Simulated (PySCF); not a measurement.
Start geometry of Ag(OPMe3)I (`C[P+](C)(C)[O-]->[Ag][I]`) from GFN2-xTB (Å):
```
atom  x, y, z in Å
Ag1   -0.9194   -0.7398   -2.4399
O2    -1.4266   -1.0038   -0.3517
P3    -0.3660   -0.2263    0.2420
C4     1.4516   -0.8377   -0.1843
C5    -0.4162   -0.3170    2.0542
C6    -0.3379    1.5686   -0.1718
H7     2.1577   -0.3464    0.3950
H8     1.5811   -0.6818   -1.2564
H9     1.3737   -1.8966    0.0985
H10   -0.3660   -1.3500    2.4171
H11    0.3660    0.2537    2.5878
H12   -1.3554    0.1088    2.4113
H13   -0.2086    1.7126   -1.2599
H14   -1.3716    1.9516    0.0705
H15    0.3983    2.0771    0.4087
I16   -0.5951   -0.3069   -4.9546
```

**Question.** What comes out of this run: PBE0-D3(BJ)/def2-SVP geometry optimisation, gas phase, def2 core potentials past Kr (PySCF 2.14.0)?

**Answer.** 
```
atom  x, y, z in Å
Ag1   -1.141   -0.694   -2.736
O2    -1.293   -0.907   -0.590
P3    -0.244   -0.191    0.259
C4     1.433   -0.765   -0.086
C5    -0.558   -0.482    2.011
C6    -0.246    1.596    0.002
H7     2.173   -0.271    0.561
H8     1.671   -0.556   -1.140
H9     1.473   -1.853    0.071
H10   -0.551   -1.566    2.193
H11    0.197    0.005    2.643
H12   -1.556   -0.094    2.261
H13   -0.019    1.802   -1.055
H14   -1.251    1.985    0.224
H15    0.494    2.098    0.641
I16   -0.617   -0.141   -5.193
```

The energy falls by 19.4 kcal/mol over 11 energy and gradient evaluations, the largest force component goes from 0.1303 to 2.7e-04 Eh/bohr, and the atoms move by 0.185 Å rms after alignment. The bond that changes most is P3–C4 (ends: phosphorus bonded to 3 C and O; carbon bonded to P and 3 H), which shortens by 0.159 Å. Bonds longer at the end by more than 0.005 Å: 5 of 15; shorter: 5. Among the angles that change most is Ag1–O2–P3, from 99.1° to 117.2°. Rotational constants go from 2819, 309.5, 304.5 to 2567, 286.8, 278.3 MHz. The orientation of the end geometry is arbitrary; only internal coordinates are fixed.

The run used 176 basis functions and 79 SCF cycles in all.

No frequency check.

Time and hardware: the PBE0-D3(BJ)/def2-SVP geometry optimisation behind this (16 atoms in its input) needed 6.3 min of wall time on one thread of Arm Neoverse N1, with a peak memory of 0.79 GiB. The host was shared with other jobs, which can slow a run.
